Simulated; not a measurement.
Trial structure: [H8NSi3]+, multiplicity 3.

```xyz
12

Si    -1.6187     0.9457    -0.0679
N     -0.1767     0.0827    -0.0001
Si    -0.1153    -1.7481    -0.1260
Si     1.3864     0.9098     0.1537
H     -2.0883     1.3747    -1.3608
H     -2.3837     1.2363     1.1219
H      0.4268    -1.9687    -1.4218
H     -1.4927    -2.1115     0.0562
H      0.7596    -2.1124     1.0311
H      1.9154     0.6332     1.5322
H      1.0881     2.3566     0.0144
H      2.2991     0.4017    -0.9329
```
Charge +1, spin multiplicity 3.

Method: PBE0/def2-TZVP, unrestricted.

After 21 energy evaluations the energy has fallen by 23.0 kcal/mol and the intended bonds are there. The end point (Cs): minimum.

Final geometry:
```xyz
12

Si    -1.5862     1.1829     0.2876
N     -0.0876     0.1920     0.0431
Si    -0.2168    -1.5785    -0.3316
Si     1.5369     0.9854     0.1764
H     -2.3141     1.0245    -1.0031
H     -2.2611     0.5049     1.4302
H      0.4782    -1.7052    -1.6347
H     -1.6543    -1.9055    -0.3696
H      0.5318    -2.2198     0.7753
H      1.5401     1.5389     1.5509
H      1.4891     2.0450    -0.8585
H      2.5440    -0.0647    -0.0659
```

At this level the state lies 57.2 kcal/mol above the end found at multiplicity 1. At the end point <S²> = 2.01. Bonds are judged by distance (1.2 times the sum of covalent radii, 1.32 for bridging hydrogen, 1.5 where pieces are held stiffly; atoms across a flat four-ring of two O, N, S or halogen bridges, and doubly bridged s-block atoms, are not joined).

The first relaxation and Hessian took about 16 core-minutes (a rough figure).
